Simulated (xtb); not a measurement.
F4Zr, charge +1, doublet, at a GFN2-xTB geometry (such geometries of metal compounds can be far from the true shape) (the multiplicity is a formal guess).

The xtb input:
```
$ xtb mol.xyz --gfn 2 --chrg 1 --uhf 1 --vipea --json

# file mol.xyz
5

Zr     0.00000000    -0.00000000     0.00000000
F      1.19625354     0.87726079    -1.14149566
F      0.94458360    -1.17292463     1.11158940
F     -1.23870792    -0.96627039    -1.01761760
F     -0.90212922     1.26193423     1.04752386
```

What does this run give for the vertical electron affinity (with the method's empirical shift), vertical ionisation energy (with the method's empirical shift)?


```yaml
vertical electron affinity (with the method's empirical shift): 13.11 eV
vertical ionisation energy (with the method's empirical shift): 20.14 eV
```
